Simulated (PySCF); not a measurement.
Several species in one continuum solvent.

Level: PBE0/pcSseg-1 in PySCF, non-relativistic, each on one gas-phase PBE0-D3(BJ)/def2-SVP geometry that isn't relaxed in the solvent. The solvent is an IEF-PCM continuum (van der Waals radii × 1.2). Specific hydrogen bonds and non-electrostatic terms are outside this model.

**Question.** Order them by E(solvent) − E(gas) in methanol (ε = 32.61), most negative first (kcal/mol).
A. `[CH3:1][CH2:2][O:3][C:4]([F:5])([F:6])[O:7][CH3:8]` with C1–C2–O3–C4 95°, C2–O3–C4–F5 57°, O3–C4–O7–C8 -57°
B. `[CH3:1][O:2][C@H:3]([CH2:4][F:5])[O:6][CH2:7][F:8]` with C1–O2–C3–C4 -93°, O2–C3–C4–F5 65°, O2–C3–O6–C7 -63°, C3–O6–C7–F8 -71°
C. `[CH3:1][O:2][C:3]([F:4])([CH2:5][F:6])[O:7][CH3:8]` with C1–O2–C3–F4 -54°, O2–C3–C5–F6 -63°, O2–C3–O7–C8 51°
D. `[CH3:1][CH:2]([O:3][CH2:4][F:5])[O:6][CH2:7][F:8]` with C1–C2–O3–C4 -178°, C2–O3–C4–F5 -61°, C1–C2–O6–C7 -112°, C2–O6–C7–F8 73°
E. `[CH3:1][O:2][CH2:3][C:4]([F:5])([F:6])[O:7][CH3:8]` with C1–O2–C3–C4 -77°, O2–C3–C4–F5 -49°, C3–C4–O7–C8 179°
F. `[CH3:1][O:2][C@@H:3]([F:4])[C@@H:5]([F:6])[O:7][CH3:8]` with C1–O2–C3–F4 72°, O2–C3–C5–F6 59°, C3–C5–O7–C8 170°

**Answer.** F (-6.3), D (-5.8), B (-5.4), E (-4.9), C (-4.5), A (-4.2).

```csv
SMILES,charge,ΔE (kcal/mol),polarisation term (kcal/mol),HOMO shift (eV),dipole gas (D),dipole solvent (D),atoms
CO[C@@H](F)[C@@H](F)OC,0,-6.3,-7.0,+0.01,0.02,0.02,16
CC(OCF)OCF,0,-5.8,-6.3,+0.07,1.10,1.39,16
CO[C@H](CF)OCF,0,-5.4,-5.9,+0.11,0.93,1.04,16
COCC(F)(F)OC,0,-4.9,-5.5,-0.07,1.74,2.16,16
COC(F)(CF)OC,0,-4.5,-4.9,-0.01,1.38,1.59,16
CCOC(F)(F)OC,0,-4.2,-4.8,-0.04,2.34,2.85,16
```

Over the 6 neutral species the correlation coefficient of ΔE with the squared gas-phase dipole is 0.85. The polarisation term is half the interaction of the solute with the induced surface charges.

Run times: 12 timed runs behind this (PBE0/pcSseg-1 NMR shielding; inputs of 16 atoms) needed 17 to 43 s of wall time each (median 20 s), on one thread of various Arm Neoverse processors. The hosts were shared, so the times are rough.
